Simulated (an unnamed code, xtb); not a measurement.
One start relaxed at several levels (xtb for GFN2-xTB, else the unnamed code in def2-TZVP; the unnamed code runs restricted): [H8NSi3]+ (intended: bonds 8 H–Si, 3 N–Si), bond Si4-H10 stretched by 1.4 A.

```xyz
12

Si    -0.8932    -1.1613     1.2383
N     -0.1400    -0.2108     0.0942
Si     1.5614    -0.5330    -0.4976
Si    -0.9681     1.2371    -0.6608
H     -1.7058    -2.2961     0.8364
H     -0.7733    -0.8739     2.6605
H      1.3783    -1.0647    -1.8378
H      2.0518    -1.5193     0.4635
H      2.2327     0.7556    -0.4252
H      0.4379     3.4963     0.3772
H     -2.3294     1.1154    -0.1466
H     -0.8519     1.0551    -2.1024
```
Charge +1, spin multiplicity 1.

Bonds are judged by distance (1.2 times the sum of covalent radii, 1.32 for bridging hydrogen, 1.5 where pieces are held stiffly; atoms across a flat four-ring of two O, N, S or halogen bridges, and doubly bridged s-block atoms, are not joined).

```csv
level,first stationary point,lowering from it (kcal/mol),final structure,point group,N–Si bonds (Å),Si–H bonds (Å),lowest mode (cm⁻¹),"rough cost (core-s, shared machine)"
GFN2-xTB,minimum,0.0,same bonds,C2,1.666 to 1.836,1.450 to 1.462,26,-
PBE,minimum,0.0,same bonds,C2v,1.652 to 1.832,1.481 to 1.488,53,300
B3LYP (VWN5),minimum,0.0,same bonds,C2v,1.641 to 1.827,1.466 to 1.474,42,600
```

PBE: Another start of this set ends 1.16 kcal/mol lower at this level ([NH2+]=[Si]([SiH3])[SiH3]; C2v).
